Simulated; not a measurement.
```yaml
crystal:
  periodic: [false, false, false]
  atoms:
    - {symbol: C, position_ang: [-0.521554, -3.512501, -0.786142]}
    - {symbol: C, position_ang: [0.354357, 3.298792, 0.745855]}
    - {symbol: Mg, position_ang: [-0.188980, -1.366665, -0.306209]}
    - {symbol: Mg, position_ang: [0.323588, 1.418729, 0.293412]}
    - {symbol: H, position_ang: [0.333662, -0.433329, 1.108164]}
    - {symbol: H, position_ang: [-0.354697, 0.284656, -1.188609]}
    - {symbol: H, position_ang: [0.301742, -4.111273, -0.169789]}
    - {symbol: H, position_ang: [-0.423802, -3.489089, -1.804651]}
    - {symbol: H, position_ang: [-1.529952, -3.864266, -0.413185]}
    - {symbol: H, position_ang: [0.410418, 4.004096, -0.208690]}
    - {symbol: H, position_ang: [-0.305811, 3.739243, 1.386655]}
    - {symbol: H, position_ang: [1.499550, 3.460057, 1.281847]}
basis:
  gaussian: {orbitals: cc-pVDZ, nuclear_model: gaussian}
hamiltonian: {xc: {name: SVWN5}}
output: {forces: true}
```

```sh
$ dft run in.yaml --threads 2 --pin off --events-out ev --progress --plain --max-ram 4352MiB
```

Output, abridged:

```
Functional definition: SVWN5
  name "SVWN5"
  cite "Dirac, Proc. Camb. Phil. Soc. 26, 376 (1930) doi:10.1017/S0305004100016108"
  cite "Slater, Phys. Rev. 81, 385 (1951) doi:10.1103/PhysRev.81.385"
  cite "Vosko, Wilk & Nusair, Can. J. Phys. 58, 1200 (1980) doi:10.1139/p80-159"
  exchange = slater_x
  correlation = vwn5_c
1340 factors; their error is unknown
mean field evaluation 1: about -12998.4851 eV, gradient 8.5e1 eV
mean field evaluation 2: about -12930.3628 eV, gradient 1.3e2 eV
mean field evaluation 4: about -13017.8430 eV, gradient 8.5e0 eV
mean field evaluation 8: about -13018.1510 eV, gradient 1.5e-1 eV
mean field evaluation 16: about -13018.0984 eV, gradient 8.0e-5 eV
mean field -13018.09835215 eV, -478.4062904575 hartree, gradient 1.6e-5 eV, S^2 0.000000; 0 other end points of the search recorded, 0 dependent functions left out
the calculation of the forces begins
reference -13018.09841430 eV, -478.4062927416 hartree; 22, 22 occupied and 82, 82 virtual orbitals, 1340 factors
Total energy: -13018.09841430 eV, -478.4062927416 hartree
Atom 0 at    -0.521554    -3.512501    -0.786142 Å, force     0.573071     0.355969     5.351667 eV/Å
Atom 1 at     0.354357     3.298792     0.745855 Å, force     5.513189     1.476043    -2.289373 eV/Å
Atom 2 at    -0.188980    -1.366665    -0.306209 Å, force    -0.407222    -1.063000    -0.377494 eV/Å
Atom 3 at     0.323588     1.418729     0.293412 Å, force    -0.620220    -2.398008    -0.518480 eV/Å
Atom 4 at     0.333662    -0.433329     1.108164 Å, force     0.359687     0.662639     0.483612 eV/Å
Atom 5 at    -0.354697     0.284656    -1.188609 Å, force     0.179880     0.270360    -0.019058 eV/Å
Atom 6 at     0.301742    -4.111273    -0.169789 Å, force    -1.303605     0.926793    -1.416195 eV/Å
Atom 7 at    -0.423802    -3.489089    -1.804651 Å, force     0.397353    -0.553131    -3.482068 eV/Å
Atom 8 at    -1.529952    -3.864266    -0.413185 Å, force     0.551154     0.241081    -0.418950 eV/Å
Atom 9 at     0.410418     4.004096    -0.208690 Å, force    -0.050896    -1.152625     1.443746 eV/Å
Atom 10 at    -0.305811     3.739243     1.386655 Å, force    -2.479773     1.486047     2.467126 eV/Å
Atom 11 at     1.499550     3.460057     1.281847 Å, force    -2.712619    -0.252167    -1.224533 eV/Å
Dipole moment:     0.209380     0.240968     0.021339 e Å
```

Hardware: 2 threads of Intel Xeon Platinum 8259CL on a shared host. Wall time 1.4 s.
